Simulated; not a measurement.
ZnMe(CCH) (C₃H₄Zn). Total charge 0; singlet. Geometry relaxed at B3LYP-D4/def2-SVP.

Cartesian coordinates in Å:
```
Zn 0.005 0.005 -0.033
C 0.323 0.305 -1.922
H 1.189 -0.277 -2.276
H 0.526 1.369 -2.125
H -0.552 0.008 -2.523
C -0.305 -0.289 1.817
C -0.505 -0.478 3.007
H -0.681 -0.644 4.055
```

(1) Estimate the harmonic wavenumbers at RKS B3LYP-D4/def2-SVP (unscaled). Is this a minimum?

## Answers

(1) 99, 99, 241, 241, 450, 591, 690, 690, 728, 728, 1207, 1433, 1434, 2113, 3027, 3120, 3120, 3449 cm⁻¹. Yes, no mode is imaginary beyond noise. Zero-point energy 140.3 kJ/mol. It took 3 min on 4 threads of Intel Xeon on a shared host.
